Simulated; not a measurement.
Isomers of CH₅BFNSi, relaxed with PBE0-D4/def2-TZVP; electronic energies, one conformer each and not always the lowest. Functionals use def2-TZVPP; CBS adds triple-zeta CCSD(T) − MP2 to the MP2 limit of def2-TZVPP and def2-QZVPP.

**Question.** Order them by energy at frozen-core CCSD(T)/CBS, lowest first. (Best estimate.)
A. `C=NB(F)[SiH3]`
B. `FBC1N[SiH2]1`
C. `FCB1N[SiH2]1`
D. `BN1[SiH2]C1F`
E. `C[Si]1(F)BN1`
F. `FC1NB[SiH2]1`

**Answer.** E (0.0 kcal/mol), A (31.2 kcal/mol), B (43.7 kcal/mol), C (60.6 kcal/mol), F (63.5 kcal/mol), D (72.1 kcal/mol).

**Question.** How do PBE0-D4, B2PLYP, PBE-D4, B3LYP-D4 place them (kcal/mol, against `C[Si]1(F)BN1`)? (An estimate is asked.)

**Answer.** The program gave:
```csv
isomer,PBE0-D4,B2PLYP,PBE-D4,B3LYP-D4
`BN1[SiH2]C1F`,69.3,69.6,67.4,67.5
`C=NB(F)[SiH3]`,29.5,27.4,26.2,24.5
`FBC1N[SiH2]1`,42.4,42.8,41.3,42.1
`FCB1N[SiH2]1`,57.1,59.1,55.5,57.5
`FC1NB[SiH2]1`,59.6,63.2,58.1,61.2
```

B3LYP here is the variant with VWN-RPA as its local correlation; programs differ in this.

Wall-clock times of runs on species here (10 atoms): PBE-D4/def2-TZVPP single point (6 runs), 0.8 to 2.2 s each; CCSD(T)/def2-TZVPP single point (6 runs), 26 s to 1.7 min each. They ran on 4 threads of various AMD EPYC and Arm Neoverse processors. The hosts were shared with other jobs. The program was a development build.
